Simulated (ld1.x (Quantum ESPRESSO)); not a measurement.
# Pd ultrasoft: all-electron and pseudo phase curves

```
Element                 : Pd (Z = 46)
Generator               : ld1.x (Quantum ESPRESSO) 7.5
Type                    : ultrasoft
Functional              : PBEsol
Relativity              : scalar-relativistic
Frozen core             : [Ar] 3d10
Valence charge          : 18
Reference configuration : 4s2 4p6 4d7 5s0 5p0 (charge +3)
Partial waves           : 4s (bound): rcut 1.20, rcutus 1.55 bohr; 5s (bound, empty): rcut 1.20, rcutus 1.55 bohr; 4p (bound): rcut 1.30, rcutus 1.80 bohr; 5p (bound, empty): rcut 1.30, rcutus 1.80 bohr; 4d (bound): rcut 1.75, rcutus 1.90 bohr; 4d channel at -1.95 Ry: rcut 1.75, rcutus 1.90 bohr
Local potential         : all-electron potential smoothed inside 1.55 bohr (lloc = -1)
Core correction         : a·sin(br)/r model core, default radius (core density twice the valence density)
Augmentation charge     : PSQ, inside the norm-conserving radii
```

The phase is arctan(r·u′/u) with u = r·R(r), unwrapped; energies in Ry, scanned from -11 to 5 Ry. A pole is an energy at which the radial function vanishes at the test radius. The pseudo phase is shifted by a multiple of π to meet the all-electron one at the reference energy, and phase errors are pseudo minus all-electron; the curves can meet again beyond the range given. Levels narrower than the energy grid can be missing from the lists of poles.

| channel | radius (bohr) | reference energy (Ry) | poles, all-electron | poles, pseudo | unbroken range about the reference energy with phases within 0.05 rad | phase error 1 Ry above the reference energy (rad) |
| --- | --- | --- | --- | --- | --- | --- |
| s | 2.04 | -2.24 | -9.15, 3.03 | -9.15, 3.07 | the whole range | +0.000 |
| p | 2.04 | -1.69 | -6.50, 4.85 | -6.49, -4.19, 3.62 | -3.6 to -0.8 | -0.060 |
| d | 2.04 | -3.06 | -2.37 | -2.37 | below 1.3 | +0.000 |

The ghost test of this file was not conclusive. Its overlap operator is not positive definite in a basis up to 400 Ry (lowest eigenvalue p -0.99), so the file is unfit for use: the generalised eigenproblem breaks down once the basis is large enough, and its test numbers describe a broken file.

Phases in the d channel:

| E (Ry) | all-electron | pseudo |
| --- | --- | --- |
| -11.00 | 1.403 | 1.403 |
| -10.52 | 1.398 | 1.398 |
| -10.04 | 1.392 | 1.392 |
| -9.56 | 1.386 | 1.386 |
| -9.08 | 1.379 | 1.379 |
| -8.60 | 1.371 | 1.371 |
| -8.12 | 1.362 | 1.362 |
| -7.64 | 1.352 | 1.351 |
| -7.16 | 1.339 | 1.339 |
| -6.68 | 1.324 | 1.323 |
| -6.20 | 1.304 | 1.304 |
| -5.72 | 1.279 | 1.278 |
| -5.24 | 1.243 | 1.242 |
| -4.76 | 1.186 | 1.185 |
| -4.28 | 1.077 | 1.077 |
| -3.80 | 0.778 | 0.777 |
| -3.32 | -0.503 | -0.503 |
| -2.84 | -1.362 | -1.362 |
| -2.36 | -1.573 | -1.573 |
| -1.88 | -1.670 | -1.670 |
| -1.40 | -1.735 | -1.735 |
| -0.92 | -1.792 | -1.792 |
| -0.44 | -1.851 | -1.852 |
| 0.04 | -1.921 | -1.925 |
| 0.52 | -2.017 | -2.026 |
| 1.00 | -2.164 | -2.189 |
| 1.48 | -2.420 | -2.494 |
| 1.96 | -2.894 | -3.083 |
| 2.44 | -3.537 | -3.770 |
| 2.92 | -3.999 | -4.168 |
| 3.40 | -4.247 | -4.369 |
| 3.88 | -4.387 | -4.486 |
| 4.36 | -4.476 | -4.562 |
| 4.84 | -4.536 | -4.617 |

The run behind this took 1 s of wall time on one thread (processor not recorded).
